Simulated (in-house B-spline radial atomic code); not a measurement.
**Binding energies in the protactinium ion Pa⁶⁺**

NIST's tabulated ground configuration is [Xe] 4f14 5d10 6s2 6p5; each binding energy is the energy of the ion with one electron taken from that subshell, relaxed, less that of the parent. All numbers are computed (Dirac-Hartree-Fock, average of configuration; Fermi nucleus of rms radius 5.69952 fm) with an all-electron radial atomic-structure program (B-spline basis), not measured. Energies include first-order Breit, QED and recoil terms.

| subshell | X-ray name | binding energy (eV) | -ε (eV) | relaxation (eV) |
| --- | --- | --- | --- | --- |
| 1s | K | 112674 | 113482.4 | 100.5 |
| 2s | L1 | 21194.9 | 21351.1 | 58.9 |
| 3s | M1 | 5453.6 | 5506.1 | 31.8 |
| 3d3/2 | M4 | 3691.7 | 3733.1 | 33.9 |
| 3d5/2 | M5 | 3524.6 | 3562.5 | 32.8 |
| 4s | N1 | 1472.8 | 1490.8 | 13.1 |
| 4d3/2 | N4 | 832.5 | 845.3 | 11.8 |
| 4d5/2 | N5 | 792.4 | 804.2 | 11.3 |
| 4f5/2 | N6 | 448.3 | 460.1 | 12.1 |
| 4f7/2 | N7 | 438.3 | 449.6 | 11.8 |
| 5s | O1 | 392.2 | 397.1 | 3.9 |
| 5d3/2 | O4 | 177.5 | 180.2 | 2.6 |
| 5d5/2 | O5 | 169.9 | 172.3 | 2.5 |
| 6s | P1 | 117.9 | 118.7 | 0.6 |
| 6p | - | 88.9 | 89.42 | 0.43 |

Relaxation = -ε minus the binding energy without Breit, QED and recoil terms.

Emission lines follow as differences of binding energies, with λ = 12398.42 eV·Å / E:

| line | holes | energy (eV) | wavelength (Å) |
| --- | --- | --- | --- |
| M5-N7 | 3d5/2 → 4f7/2 | 3086.3 | 4.0172 |
| M4-N6 | 3d3/2 → 4f5/2 | 3243.4 | 3.8227 |

What does it cost to remove both a 3d3/2 and a 6p electron?

3797.3 eV, which is 16.7 eV more than the two single binding energies together.

What does it cost to remove both a 4s and a 4f5/2 electron?

1966.3 eV, which is 45.23 eV more than the two single binding energies together.

Run times: 37 timed runs behind this took 1.1 to 1.3 s of wall time each (median 1.2 s), on one thread (processor not recorded).
